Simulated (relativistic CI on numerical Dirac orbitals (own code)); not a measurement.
Electric-dipole lines of No CI

Calculated at this level of theory: Dirac-Coulomb-Breit CI, KLI orbitals optimised for each configuration, model QED (radiative potential, 1s self-energy scaled to tabulated hydrogen-like ionisation energies), unscaled Slater integrals (own radial code, finite nucleus).

CI space: 1s², 1s2s, 1s2p, 1s3s, 1s3p, 1s3d, 1s4s, 1s4p, 1s4d, 1s4f, 1s5s, 1s5p, 1s5d, 1s5f, 1s5g, 1s6s, 1s6p, 1s6d, 2s². Levels of other configurations are missing.

```
λ vac (Å)           Lower           Upper   A (s⁻¹)        gf  Branching (%)
   0.4565   1s2p ³P°1 [3]   1s3d ³D2 [13]  6.98e+15  1.09e+00           81.1
   0.6099   1s2p ³P°2 [6]   1s3d ³D3 [16]  6.57e+15  2.57e+00           98.2
   0.6119   1s2p ¹P°1 [7]   1s3d ¹D2 [17]  5.90e+15  1.65e+00           83.0
   1.2337   1s3d ³D3 [16]  1s5f ³F°4 [45]  4.74e+14  9.74e-01           60.5
   1.6567    1s2s ³S1 [2]   1s2p ³P°2 [6]  2.98e+14  6.13e-01           37.5
   1.6909  1s3p ³P°2 [12]   1s4d ³D3 [27]  7.16e+14  2.15e+00           24.6
   1.6923   1s3d ³D2 [13]  1s4f ³F°3 [26]  1.43e+15  4.30e+00           89.6
   1.6944   1s3d ³D1 [14]  1s4f ³F°2 [28]  1.29e+15  2.77e+00           80.6
   1.6955  1s3p ¹P°1 [15]   1s4d ¹D2 [29]  6.46e+14  1.39e+00           20.5
   1.7934   1s3d ³D3 [16]  1s4f ³F°4 [30]  1.43e+15  6.18e+00           95.6
   1.7948   1s3d ¹D2 [17]  1s4f ¹F°3 [31]  1.36e+15  4.58e+00           91.0
   3.6364  1s4p ³P°2 [22]   1s5d ³D3 [41]  1.45e+14  2.02e+00            9.6
   3.6395   1s4d ³D2 [23]  1s5f ³F°3 [40]  2.55e+14  3.55e+00           30.3
   3.6436   1s4d ³D1 [24]  1s5f ³F°2 [42]  2.30e+14  2.29e+00           27.3
   3.6453  1s4p ¹P°1 [25]   1s5d ¹D2 [43]  1.31e+14  1.31e+00            7.9
   3.8272  1s4f ³F°3 [26]   1s5g ³G4 [44]  4.39e+14  8.68e+00           93.8
   3.8273   1s4d ³D3 [27]  1s5f ³F°4 [45]  2.69e+14  5.31e+00           34.3
   3.8288  1s4f ³F°2 [28]   1s5g ³G3 [46]  4.18e+14  6.43e+00           89.3
   3.8299   1s4d ¹D2 [29]  1s5f ¹F°3 [47]  2.56e+14  3.94e+00           32.7
   3.9142  1s4f ³F°4 [30]   1s5g ³G5 [48]  4.42e+14  1.12e+01           97.2
   3.9154  1s4f ¹F°3 [31]   1s5g ¹G4 [49]  4.29e+14  8.88e+00           94.5
   5.5756    1s3s ³S1 [8]  1s3p ³P°2 [12]  4.88e+13  1.14e+00            2.8
   5.6375   1s3p ³P°1 [9]   1s3d ³D2 [13]  3.27e+13  7.80e-01            0.4
   6.7014  1s5p ³P°2 [36]   1s6d ³D3 [58]  4.24e+13  2.00e+00            4.8
   13.460   1s4s ³S1 [18]  1s4p ³P°2 [22]  1.19e+13  1.62e+00            1.1
   13.587  1s4p ³P°1 [19]   1s4d ³D2 [23]  1.00e+13  1.39e+00            0.3
   26.743   1s5s ³S1 [32]  1s5p ³P°2 [36]  3.87e+12  2.08e+00            0.6
   26.975  1s5p ³P°1 [33]   1s5d ³D2 [37]  3.52e+12  1.92e+00            0.2
   46.856   1s6s ³S1 [50]  1s6p ³P°2 [54]  1.53e+12  2.53e+00            0.4
   47.244  1s6p ³P°1 [51]   1s6d ³D2 [55]  1.44e+12  2.41e+00            0.1
```

Terms are leading LS components. Brackets give the number of a level in order of energy, since labels repeat. The list gives strong lines, with weight on those to low levels, without lines whose two gauges differ by over a factor of 2.5, among the lowest 59 of 60 levels, so that lines to higher ones, which can be the strongest, are missing. Levels whose partners in the same complex of configurations lie outside the list can be far off, and so can their lines. Rates are taken at the computed energies, electric ones in the length gauge.

At this charge energies of transitions that change n are usually good to better than 1 %, and those within a shell (Δn = 0) to a few per cent.

LS names give the leading component of a level, which can be under half, so a name can repeat, a term be missing and a line seem to break the LS rules.

Timing: a run of the calculation behind this took 1.5 s on one thread (processor not recorded).
